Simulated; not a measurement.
The same molecule with X = B, Al, Ga. PBE0-D4/def2-TZVP geometries, multiplicity 1. Each molecule was computed in one conformer, which needn't be the lowest.

Scalar relativity is left out up to krypton.

| X | molecule | mean X–C bond length / Å | mean X–H bond length / Å | LUMO energy (PBE/def2-TZVPP) / eV | HOMO–LUMO gap (B3LYP/def2-TZVPP) / eV | HOMO energy (ωB97M-V/def2-TZVPP) / eV |
| --- | --- | --- | --- | --- | --- | --- |
| Al | `C[CH2][AlH][CH3]` | 1.958 | 1.596 | -1.60 | 6.04 | -9.52 |
| Ga | `C[CH2][GaH][CH3]` | 1.976 | 1.581 | -1.76 | 5.80 | -9.44 |

Give the row for X = B, `CBCC`. (An estimate is asked.)

Computed: 
```csv
X,molecule,mean X–C bond length / Å,mean X–H bond length / Å,LUMO energy (PBE/def2-TZVPP) / eV,HOMO–LUMO gap (B3LYP/def2-TZVPP) / eV,HOMO energy (ωB97M-V/def2-TZVPP) / eV
B,`CBCC`,1.559,1.205,-1.61,7.38,-10.70
```

From B to Ga the mean X–C bond length rises at each step, by 0.417 Å in all; the mean X–H bond length isn't monotonic: highest at Al, lowest at B; the LUMO energy (PBE/def2-TZVPP) isn't monotonic: highest at Al, lowest at Ga; the HOMO–LUMO gap (B3LYP/def2-TZVPP) falls at each step, by 1.58 eV in all; the HOMO energy (ωB97M-V/def2-TZVPP) rises at each step, by 1.26 eV in all.

B3LYP here is the variant with VWN-RPA as its local correlation; programs differ in this.

Positive LUMOs are unbound, so they and the gaps depend on the basis.

Wall-clock times of runs on species here (13 atoms): PBE0-D4/def2-TZVPP single point (3 runs), 2 to 3.1 s each; B97M-V/def2-TZVPP single point (3 runs), 5.5 to 8.5 s each; PBE0-D4/def2-TZVP relaxation (3 runs), 31 to 42 s each; PBE0-D4/def2-TZVP vibrational analysis (3 runs), 2 to 2.7 min each. They ran on 2 to 4 threads of Intel Xeon at 2.8 GHz (where recorded). Some hosts were shared, so the times are rough. The program was a development build.
